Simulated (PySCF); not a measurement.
How methods differ on the ionisation energy of Lr⁷⁴⁺

Lr⁷⁴⁺ [Ar] 3d10 4s1 (2S) → Lr⁷⁵⁺ [Ar] 3d10 (1S), as a difference of total energies. All numbers are calculated (PySCF 2.14, the spin-free X2C one-electron Hamiltonian (Gaussian nucleus), in an even-tempered Gaussian basis (17 s from 14 bohr⁻², ratio 2.5; 14 p from 18 bohr⁻², ratio 2.5; 7 d from 32 bohr⁻², ratio 2.5; 4 f from 79 bohr⁻², ratio 2.7; 4 g from 120 bohr⁻², ratio 2.7)). Correlated levels: outer shells: [Ne] frozen; virtual orbitals above 40 to 60 times the deepest correlated orbital energy dropped. The calculations carry no spin-orbit coupling.

```json
{"method": "UHF", "ionisation energy (eV)": "6379.3"}
{"method": "LDA", "ionisation energy (eV)": "6391.0"}
{"method": "PBE", "ionisation energy (eV)": "6394.0"}
{"method": "PBE0", "ionisation energy (eV)": "6390.6"}
{"method": "r2SCAN", "ionisation energy (eV)": "6384.0"}
{"method": "M06-L", "ionisation energy (eV)": "6379.4"}
{"method": "M06", "ionisation energy (eV)": "6385.1"}
{"method": "MP2 (outer shells)", "ionisation energy (eV)": "6381.1"}
{"method": "SCS-MP2 (outer shells)", "ionisation energy (eV)": "6380.7"}
```

Breit and QED terms and the two-electron picture change are absent.

For comparison: 6390 ± 90 eV (theoretical estimate listed by NIST; NIST Atomic Spectra Database, ionization energies).
